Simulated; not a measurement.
Task: Method: scalar-relativistic Kohn-Sham, PBEsol, spin-polarised, spherical densities, point nucleus; open shells are filled with parallel spins first (spin-orbit coupling, left out, can overturn this in heavy ions); computed with a radial shooting solver on a logarithmic mesh with Libxc functionals. Each species is in its NIST ground configuration. Rank Th3+, Np3+, Pa3+, Ac3+, Cf3+, Cm3+, Pu3+, No3+, Am3+, Lr3+, Fm3+, Md3+, U3+, Es3+, Bk3+ by Delta-SCF ionisation energy (eV), largest first.

Result: Ac3+ 46.656, Lr3+ 46.147, No3+ 44.810, Md3+ 43.424, Fm3+ 41.984, Es3+ 40.484, Cm3+ 39.906, Cf3+ 38.918, Am3+ 38.378, Bk3+ 37.276, Pu3+ 36.784, Np3+ 35.112, U3+ 33.351, Pa3+ 31.479, Th3+ 29.468.

Time and hardware: 30 timed runs behind this needed 0.31 to 0.39 s of wall time each (median 0.36 s), on one thread (processor not recorded).
